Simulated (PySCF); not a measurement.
Species: C₆H₁₆N₂Si.
Numbering: `[CH2:1]=[CH:2][CH2:3][N:4]([CH3:5])[SiH2:6][N:7]([CH3:8])[CH3:9]` (hydrogens: H10, H11 on C1; H12 on C2; H13, H14 on C3; H15, H16, H17 on C5; H18, H19 on Si6; H20, H21, H22 on C8; H23, H24, H25 on C9)

Cartesian coordinates in Å at the PBE0-D3(BJ)/def2-SVP level; atoms count from 1:
```xyz
25
C6H16N2Si angstrom
C      3.4396    0.9163    0.1325
C      2.1166    0.7632    0.1883
C      1.2720    0.1847   -0.9101
N      0.5186   -0.9793   -0.4896
C      1.3127   -2.1394   -0.1705
Si    -1.1986   -1.0284   -0.7279
N     -1.9043    0.3987   -0.0450
C     -2.9460    1.1606   -0.6804
C     -1.6404    0.7671    1.3220
H      4.0102    0.6153   -0.7530
H      4.0035    1.3526    0.9613
H      1.5716    1.0639    1.0921
H      0.5521    0.9551   -1.2387
H      1.9163   -0.0473   -1.7832
H      1.8809   -2.5172   -1.0444
H      0.6668   -2.9557    0.1852
H      2.0477   -1.9193    0.6239
H     -1.6652   -1.0038   -2.1537
H     -1.6074   -2.3307   -0.1065
H     -3.9276    1.0404   -0.1794
H     -3.0680    0.8485   -1.7282
H     -2.7105    2.2425   -0.6775
H     -1.3547    1.8337    1.4038
H     -2.5177    0.6112    1.9816
H     -0.8056    0.1716    1.7217
```

Level of theory: TDDFT CAM-B3LYP/def2-SVPD, vertical, gas phase, core orbitals frozen in the response in PySCF 2.14.0, density-fitted response routines.

Transition dipole moments from the ground state, in atomic units and in the frame of the coordinates above (overall signs are arbitrary), for the states with f of 0.002 or more among the lowest 7:

| state | E (hartree) | μx | μy | μz |
| --- | --- | --- | --- | --- |
| S1 | 0.2153 | 0.347 | 0.146 | 0.039 |
| S2 | 0.2193 | -0.154 | -0.170 | 0.193 |
| S3 | 0.2329 | -0.080 | 0.020 | -0.273 |
| S4 | 0.2389 | 0.432 | -0.237 | -0.247 |
| S5 | 0.2431 | -0.635 | 0.042 | 0.112 |
| S6 | 0.2537 | 0.073 | 0.377 | 0.063 |
| S7 | 0.2545 | 0.389 | -0.144 | 0.040 |

(1) What oscillator strength does each state have?

(2) Which bond between heavy atoms lies closest to the direction of the S5 transition dipole?

(3) What angle do the transition dipoles of S6 and S7 make?

(4) How is the summed strength of these states shared among x, y and z?

(5) What peak molar absorption coefficient would the strongest computed level give as a lone Gaussian band 0.5 eV wide at half height?

Answers

(1) f = (2/3) ΔE |μ|² with ΔE in hartree (27.2114 eV).

```tsv
state	|μ|² (au)	|μ| (D)	f
S1	0.144	0.96	0.021
S2	0.090	0.76	0.013
S3	0.081	0.72	0.013
S4	0.304	1.40	0.048
S5	0.418	1.64	0.068
S6	0.151	0.99	0.026
S7	0.174	1.06	0.029
```

(2) C1–C2, at 13° from it; next N4–Si6 at 19°.

(3) |cos θ| = |μa·μb| / (|μa| |μb|) = 0.14, so θ ≈ 82° (taken between 0 and 90°, since the signs are arbitrary).

(4) (2/3) Σ ΔE μα² gives 0.144 for x, 0.044 for y and 0.030 for z, 0.218 in all.

(5) ε(max) = 2.175×10⁸ f / FWHM, with the width in cm⁻¹. S5: 2.175×10⁸ × 0.0678 / 4033 ≈ 3700 L mol⁻¹ cm⁻¹.

The vertical ionisation energy (ΔSCF) is 8.14 eV, 1.22 eV above S7.

One conformer stands for the species.

Timing: the TDDFT CAM-B3LYP/def2-SVPD run behind this (25 atoms in its input) needed 6.6 min (wall time) on one thread of Arm Neoverse V1, with a peak memory of 1.7 GiB. The host was shared, so the time is rough.
